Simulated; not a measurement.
Born–Oppenheimer molecular dynamics of C₂H₁₁BOSi (16 atoms, charge 0, multiplicity 1). It starts from a rough guess of a transition structure, not a stationary point.

These are results of an electronic-structure code, UKS B3LYP-D4/STO-3G, not measurements.

```yaml
ensemble: NVE (velocity Verlet)
time_step: 0.5 fs
steps_asked: 150
starting_velocities_drawn_for: 300 K
seed: 631659
```

Frames 5 fs apart, positions in Å.

Velocities at 0.0 fs (Å/ps):

```
B -2.27 1.75 -2.34
C -2.40 0.87 6.19
C -0.46 -1.68 -0.09
H 14.72 5.45 6.03
H -2.01 0.60 -0.95
H -37.55 -2.69 -20.50
O 1.66 3.45 -0.23
Si 1.28 -0.95 -0.64
H -21.47 10.37 2.92
H 6.56 -40.18 -10.58
H 21.42 -12.62 -13.12
H 9.31 6.74 -4.05
H 44.88 1.72 2.44
H -23.16 6.86 12.20
H 4.38 -23.86 -6.62
H -20.53 10.31 6.02
```

```xyz
16
Properties=species:S:1:pos:R:3 time_fs=0.0 energy_less_start_eV=0.000 T=300
B -1.210 0.867 0.170
C -1.073 -0.947 0.534
C -0.157 -1.809 -0.335
H -1.362 1.065 -0.972
H -1.880 1.404 0.965
H -0.172 0.120 0.602
O 0.447 1.239 0.583
Si 1.767 1.566 -0.266
H -2.110 -1.159 0.273
H -0.963 -1.200 1.590
H 0.890 -1.682 -0.061
H -0.402 -2.865 -0.229
H -0.260 -1.542 -1.385
H 2.081 2.977 -0.042
H 2.802 0.672 0.270
H 1.604 1.295 -1.698
16
Properties=species:S:1:pos:R:3 time_fs=5.0 energy_less_start_eV=-0.749 T=713
B -1.203 0.891 0.163
C -1.096 -0.936 0.558
C -0.146 -1.817 -0.339
H -1.321 1.057 -0.988
H -1.904 1.386 0.955
H 0.030 0.204 0.598
O 0.407 1.236 0.598
Si 1.782 1.562 -0.276
H -2.171 -1.105 0.293
H -0.942 -1.361 1.587
H 0.941 -1.740 -0.087
H -0.385 -2.902 -0.250
H -0.092 -1.526 -1.419
H 1.995 2.965 0.003
H 2.797 0.631 0.199
H 1.530 1.360 -1.673
16
Properties=species:S:1:pos:R:3 time_fs=10.0 energy_less_start_eV=-1.448 T=1097
B -1.171 0.895 0.171
C -1.122 -0.905 0.560
C -0.122 -1.825 -0.357
H -1.315 1.037 -1.004
H -1.939 1.412 0.910
H 0.742 0.215 0.841
O 0.314 1.212 0.628
Si 1.804 1.561 -0.296
H -2.155 -1.159 0.305
H -0.979 -1.293 1.573
H 0.907 -1.770 0.037
H -0.399 -2.879 -0.311
H -0.110 -1.538 -1.405
H 2.010 2.939 0.037
H 2.811 0.653 0.126
H 1.498 1.420 -1.714
16
Properties=species:S:1:pos:R:3 time_fs=15.0 energy_less_start_eV=-1.664 T=1216
B -1.140 0.812 0.195
C -1.151 -0.851 0.517
C -0.114 -1.813 -0.352
H -1.257 1.069 -0.938
H -1.882 1.503 0.820
H 0.913 0.513 1.173
O 0.271 1.163 0.667
Si 1.812 1.573 -0.325
H -2.150 -1.324 0.287
H -0.998 -1.050 1.625
H 0.881 -1.776 0.134
H -0.453 -2.881 -0.352
H -0.147 -1.499 -1.427
H 2.130 2.947 0.072
H 2.877 0.633 0.118
H 1.502 1.464 -1.725
16
Properties=species:S:1:pos:R:3 time_fs=20.0 energy_less_start_eV=-1.620 T=1193
B -1.129 0.684 0.213
C -1.185 -0.815 0.457
C -0.136 -1.778 -0.325
H -1.100 1.089 -0.918
H -1.772 1.489 0.792
H 0.535 0.774 1.762
O 0.312 1.131 0.691
Si 1.807 1.587 -0.350
H -2.101 -1.370 0.310
H -0.984 -0.817 1.528
H 0.888 -1.771 0.086
H -0.492 -2.802 -0.324
H -0.060 -1.437 -1.353
H 2.249 2.885 0.078
H 2.809 0.683 0.084
H 1.504 1.493 -1.758
16
Properties=species:S:1:pos:R:3 time_fs=25.0 energy_less_start_eV=-1.668 T=1214
B -1.111 0.634 0.179
C -1.202 -0.838 0.410
C -0.166 -1.717 -0.287
H -0.924 1.005 -0.897
H -1.792 1.293 0.878
H 0.222 1.109 1.729
O 0.390 1.111 0.731
Si 1.784 1.596 -0.358
H -2.224 -1.292 0.346
H -0.949 -0.854 1.515
H 0.873 -1.737 0.086
H -0.536 -2.776 -0.288
H 0.018 -1.388 -1.345
H 2.306 2.882 0.072
H 2.801 0.625 0.042
H 1.455 1.518 -1.770
16
Properties=species:S:1:pos:R:3 time_fs=30.0 energy_less_start_eV=-1.547 T=1154
B -1.063 0.671 0.123
C -1.217 -0.902 0.418
C -0.184 -1.680 -0.282
H -0.909 0.953 -1.032
H -1.869 1.110 0.898
H 0.175 1.731 1.677
O 0.466 1.079 0.744
Si 1.754 1.597 -0.345
H -2.277 -1.145 0.320
H -1.002 -1.092 1.463
H 0.779 -1.647 0.269
H -0.487 -2.716 -0.307
H -0.038 -1.401 -1.315
H 2.270 2.901 0.038
H 2.768 0.578 -0.073
H 1.329 1.546 -1.716
16
Properties=species:S:1:pos:R:3 time_fs=35.0 energy_less_start_eV=-1.872 T=1326
B -1.006 0.704 0.089
C -1.240 -0.928 0.458
C -0.182 -1.693 -0.300
H -1.031 0.963 -1.056
H -1.826 1.208 0.728
H 0.432 1.964 1.211
O 0.511 1.072 0.771
Si 1.726 1.593 -0.324
H -2.296 -1.131 0.134
H -1.144 -1.291 1.528
H 0.673 -1.522 0.371
H -0.369 -2.807 -0.347
H -0.054 -1.349 -1.360
H 2.178 2.911 0.011
H 2.718 0.584 -0.232
H 1.157 1.585 -1.661
16
Properties=species:S:1:pos:R:3 time_fs=40.0 energy_less_start_eV=-0.791 T=737
B -0.970 0.696 0.101
C -1.278 -0.920 0.488
C -0.171 -1.741 -0.324
H -1.037 0.972 -1.045
H -1.688 1.573 0.587
H 0.459 2.240 0.876
O 0.528 1.073 0.806
Si 1.708 1.584 -0.324
H -2.200 -1.171 -0.056
H -1.356 -1.282 1.507
H 0.744 -1.466 0.244
H -0.218 -2.817 -0.370
H -0.002 -1.291 -1.294
H 2.098 2.946 0.064
H 2.788 0.573 -0.370
H 1.020 1.655 -1.581
16
Properties=species:S:1:pos:R:3 time_fs=45.0 energy_less_start_eV=-1.503 T=1126
B -0.973 0.690 0.152
C -1.306 -0.898 0.461
C -0.139 -1.760 -0.313
H -0.822 0.841 -1.034
H -1.433 1.707 0.527
H 0.130 1.967 0.995
O 0.519 1.116 0.839
Si 1.712 1.568 -0.346
H -2.201 -1.174 -0.138
H -1.542 -1.198 1.530
H 0.889 -1.559 0.060
H -0.175 -2.890 -0.398
H -0.041 -1.298 -1.334
H 2.075 2.874 0.139
H 2.807 0.680 -0.473
H 0.944 1.749 -1.561
16
Properties=species:S:1:pos:R:3 time_fs=50.0 energy_less_start_eV=-0.609 T=637
B -0.963 0.675 0.185
C -1.318 -0.879 0.411
C -0.098 -1.754 -0.293
H -0.614 0.644 -0.912
H -1.502 1.672 0.588
H -0.227 1.861 1.404
O 0.506 1.145 0.863
Si 1.715 1.561 -0.376
H -2.237 -1.115 -0.152
H -1.571 -1.124 1.429
H 0.960 -1.661 0.018
H -0.305 -2.815 -0.373
H -0.207 -1.453 -1.338
H 2.164 2.804 0.214
H 2.872 0.681 -0.528
H 0.984 1.827 -1.588
16
Properties=species:S:1:pos:R:3 time_fs=55.0 energy_less_start_eV=-1.518 T=1141
B -0.924 0.652 0.198
C -1.303 -0.867 0.363
C -0.100 -1.742 -0.279
H -0.590 0.664 -0.954
H -1.810 1.444 0.589
H 0.184 1.742 1.551
O 0.462 1.159 0.899
Si 1.711 1.569 -0.395
H -2.230 -1.057 -0.214
H -1.493 -1.191 1.434
H 0.936 -1.639 0.081
H -0.480 -2.808 -0.185
H -0.234 -1.555 -1.369
H 2.330 2.748 0.221
H 2.798 0.598 -0.512
H 1.101 1.879 -1.667
```

Of the whole run (75 fs, mean temperature of the second half 983 K): The conserved energy stayed within 0.96 meV per atom of its start (net change -0.76 meV per atom), so the integration is sound. The system heated up, since it started high on the potential surface and ran downhill. A run of 0.075 ps of so small a system gives no equilibrium averages. The orbitals stay closed-shell, which can raise the energy where a bond breaks towards radicals; this wasn't checked here. Limits of this set-up: minimal basis.

Run time: 6.6 min on 1 thread of Intel(R) Xeon(R) 6975P-C (Granite Rapids), on a shared host, peak memory 0.17 GiB.
